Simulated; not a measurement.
Isolated molecules relaxed with PBE0-D4/def2-TZVP; ΔE leaves out vibrations. CCSD(T)/CBS adds triple-zeta CCSD(T) − MP2 to the extrapolated MP2 energy (def2 sets, frozen cores). This one scheme is used for every species. Functionals use def2-TZVPP. For Ga, Se outer-core shells are correlated without core-valence functions, which leaves a few kJ/mol of doubt a bond. Scalar relativity is left out up to krypton. Each species was taken in one conformer, which may not be the lowest.

Consider the cleavage of the Ga–Si bond: `[F][GaH][SiH3]` + `C[SeH]` → `C[Se][GaH][F]` + SiH₄.

```tsv
level	ΔE (kcal/mol)	difference from CCSD(T)/CBS
CAM-B3LYP-D4	-21.4	0.8
ωB97X-V	-21.0	1.2
PBE-QIDH	-22.1	0.1
PBE0	-19.9	2.3
MP2/def2-SVP	-24.4	-2.2
CCSD(T)/def2-SVP	-22.4	-0.2
CCSD(T)/def2-TZVPP	-22.1	0.1
SCS-MP2/def2-QZVPP	-23.3	-1.1
MP2/CBS(def2)	-24.2	-2.0
CCSD/CBS(def2)	-21.8	0.4
CCSD(T)/CBS	-22.2	0
```

Largest T1 diagnostic among the species: 0.014.

The D4 term adds −1.0 kcal/mol with B3LYP and −0.5 kcal/mol with PBE0; it sums over pairs of atoms, weighted by their polarisabilities, and B3LYP, whose exchange is more repulsive, gets the larger term. From BLYP to BHLYP (50 % exact exchange), in def2-TZVPP and without D4, ΔE moves by −2.1 kcal/mol. Leaving LDA and LC-ωPBE aside and taking each functional with its dispersion term where it has one, the values, not all of them listed here, spread over 3.1 kcal/mol, from BHLYP-D4 to PBE-D4. LDA lies −1.0 kcal/mol from PBE without D4.

B3LYP here is the variant with VWN-RPA as its local correlation; programs differ in this.

CCSD(T)/CBS has its own doubt, a few kJ/mol and more with outer-core shells, so smaller differences from it don't rank the levels.

Wall-clock times of runs on species here (5 to 8 atoms): PBE-D4/def2-TZVPP single point (4 runs), 0.6 to 2.5 s each; CAM-B3LYP-D4/def2-TZVPP single point (4 runs), 0.6 to 4.2 s each; MP2/def2-QZVPP single point (3 runs), 8.5 to 21 s each; PBE0-D4/def2-TZVP vibrational analysis (4 runs), 9 s to 2.2 min each. They ran on 2 to 4 threads (processor not recorded). The program was a development build.
